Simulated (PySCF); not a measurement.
The PySCF input:
```python
from pyscf import gto, scf, dft

mol = gto.Mole()
mol.atom = '''
    O    -2.038824   -1.293067    0.051188
    S    -0.140285    0.464799    0.000719
    F     1.311644   -0.371382   -0.026840
'''
mol.basis = '6-31g'
mol.charge = 0
mol.spin = 1
mol.verbose = 4
mol.build()

mf = dft.UKS(mol)
mf.xc = 'b3lyp'
mf.kernel()
mo_i, mo_e, stable_i, stable_e = mf.stability(internal=True, external=False, return_status=True, nroots=6, tol=1e-6)
print('internally stable:', stable_i, ' externally stable:', stable_e)
if not stable_i:
    umf = mf.copy()
    umf.scf_summary = {}
    umf.kernel(umf.make_rdm1(mo_i, mf.mo_occ))
```

Task: What does the first SCF of this run (before the stability analysis) give for the total energy, nuclear repulsion energy, HOMO energy, <S^2>?

Result: 
```yaml
total_energy: -572.959150 Ha
nuclear_repulsion_energy: 82.6093 Eh
HOMO energy: -8.09 eV
"<S^2>": 0.809
```

These values belong to the first SCF solution, which isn't the lowest: the stability analysis finds it internally unstable, and the second SCF converges at -572.96209 Ha with <S^2> = 1.27. The S–O bond is strongly stretched here, and the second solution is heavily spin-contaminated.

Task: Roughly what does it cost on one core?

Result: about 13 core-seconds (a rough figure).
